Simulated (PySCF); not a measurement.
C2H8AlCl2NSi, singlet, geometry from GFN2-xTB (such geometries of metal compounds can be far from the true shape), with bond 12-6 at 1.8 times its length.

Input for PySCF:
```python
from pyscf import gto, scf, mcscf
import numpy

mol = gto.Mole()
mol.atom = '''
    Si    1.309916   -0.299159    0.210468
    Cl    0.099952    0.160718   -1.444518
    Cl    2.408801    1.315923    0.666380
    N    -0.005956   -0.665335    1.202868
    Al   -1.555971   -0.444495    0.109690
    C    -2.482284    1.277703    0.475915
    C    -2.184537   -2.188201   -0.614866
    H     2.205229   -1.337724   -0.272394
    H     0.135603   -0.925716    2.165677
    H    -3.138678    1.579994   -0.346367
    H    -1.801098    2.117693    0.655067
    H    -3.639465    1.160500    2.066675
    H    -2.800169   -2.063118   -1.510948
    H    -2.814726   -2.720116    0.104212
    H    -1.378391   -2.879490   -0.885467
'''
mol.basis = 'sto-3g'
mol.charge = 0
mol.spin = 0
mol.verbose = 4
mol.build()

mf = scf.RHF(mol)
mf.kernel()
mc = mcscf.CASCI(mf, 4, 4)
mc.fix_spin_(ss=0.0)
mc.kernel()
occ = numpy.linalg.eigvalsh(mc.fcisolver.make_rdm1(mc.ci, mc.ncas, mc.nelecas))[::-1]
ss = mc.fcisolver.spin_square(mc.ci, mc.ncas, mc.nelecas)[0]
print('natural occupations', occ.round(4), ' <S^2>', round(ss, 4))
```

Question: Give the SCF-reference Mulliken (on the basis functions themselves) charges in atom order at the level CASCI(4,4)/STO-3G run with PySCF.

Answer: Si1 1.06, Cl2 -0.39, Cl3 -0.37, N4 -0.74, Al5 1.08, C6 -0.30, C7 -0.41, H8 -0.11, H9 0.15, H10 0.03, H11 0.04, H12 -0.11, H13 0.03, H14 0.03, H15 0.03

Question: Estimate the total energy that CASCI(4,4)/STO-3G returns for this input.

Answer: -1567.0568 Eh

Question: What is the computed SCF-reference HOMO energy (CASCI(4,4)/STO-3G)?

Answer: -7.10 eV

Question: Predict the nuclear repulsion energy from CASCI(4,4)/STO-3G.

Answer: 622.1380 Eh

Question: What natural occupations of the active orbitals does CASCI(4,4)/STO-3G give?

Answer: 2.00, 1.77, 0.23, 0.00

Question: Estimate the SCF-reference dipole moment that CASCI(4,4)/STO-3G returns for this input.

Answer: 2.57 D
